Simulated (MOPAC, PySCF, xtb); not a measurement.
Internal rotation in SMILES c1ccccc1-c1ncccc1. Scanned: dihedral C3–C4–C5–N10; all other coordinates were relaxed at GFN2-xTB. Points at φ and −φ are mirror images. Heavy atoms are numbered in the order of the SMILES c1ccc(-c2ccccn2)cc1, hydrogens after them in the order of the atoms that carry them; the mirror image has the same energies with the sign of each dihedral reversed.

Methods: PM6, restricted, heats of formation // GFN2-xTB (MOPAC); RHF/6-31G* = restricted Hartree-Fock/6-31G*, spherical d, density fitting // GFN2-xTB run with PySCF; GFN1-xTB // GFN2-xTB (xtb).

Energies in kJ/mol, each method relative to its own lowest point.

```
φ / °  PM6  RHF/6-31G*  GFN1-xTB
-----  ---  ----------  --------
-160   2.3         0.0       0.0
-140   0.1         0.2       2.6
-120   0.6         6.0       8.8
-100   1.6        12.2      14.0
-80    1.6        12.1      14.0
-60    0.4         5.9       8.8
-40    0.0         0.2       2.8
-20    2.2         0.0       0.0
0      4.1         2.2       0.2
20     2.2         0.0       0.0
40     0.0         0.2       2.8
60     0.4         5.9       8.8
80     1.6        12.1      14.0
100    1.6        12.2      14.0
120    0.6         6.0       8.8
140    0.1         0.2       2.6
160    2.3         0.0       0.0
180    4.1         2.2       0.2
```
